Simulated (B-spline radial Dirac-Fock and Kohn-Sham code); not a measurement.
**Energy-loss ionisation edge P2 of Th**

System: the free thorium atom, configuration 1s2 2s2 2p6 3s2 3p6 3d10 4s2 4p6 4d10 4f14 5s2 5p6 5d10 6s2 6p6 6d2 7s2. Calculated with a radial finite-basis atomic code, using the first Born approximation with generalised oscillator strengths from a Dirac-Hartree-Slater potential (longitudinal and transverse terms; continuum final states only, so no white lines or fine structure). The edge is taken at 32.99 eV (orbital energy of the model).

Generalised oscillator strength df/dE of the whole subshell in 10⁻³ per eV, against momentum transfer:

```csv
q (1/a₀),10 eV above,30 eV above,50 eV above,100 eV above
0.0400,29.0,8.95,3.85,0.958
0.0527,29.1,8.98,3.86,0.960
0.0695,29.1,9.03,3.88,0.964
0.0916,29.3,9.11,3.92,0.971
0.121,29.5,9.26,3.99,0.983
0.159,30.0,9.52,4.10,1.00
0.210,30.6,9.96,4.30,1.04
0.277,31.8,10.7,4.64,1.10
0.365,33.4,12.0,5.23,1.21
0.481,35.6,14.1,6.26,1.42
0.634,37.4,17.5,8.03,1.79
0.836,36.5,22.4,11.0,2.48
1.10,29.5,27.2,15.5,3.80
1.45,17.0,26.3,20.6,6.18
1.91,7.32,16.5,20.4,9.69
2.52,2.97,7.31,12.6,11.7
3.33,0.489,1.64,4.17,8.14
4.39,0.0698,0.153,0.456,1.47
5.78,0.0200,0.0369,0.0668,0.186
7.62,0.00578,0.00930,0.0137,0.0287
10.0,0.000426,0.000882,0.00169,0.00544
13.2,9.33e-05,0.000140,0.000193,0.000409
17.5,4.18e-05,6.51e-05,8.63e-05,0.000141
23.0,8.85e-06,1.47e-05,1.96e-05,3.18e-05
30.3,1.39e-06,2.27e-06,3.03e-06,4.84e-06
40.0,3.71e-07,5.86e-07,7.78e-07,1.24e-06
```

As q goes to zero the values tend to the optical oscillator strength. At 100 eV above the edge the largest value on this grid is at q = 2.52 per a₀; a free electron at rest would take up the loss of 133 eV at q = 3.13 per a₀, where the Bethe ridge forms once the loss is well above the edge energy.
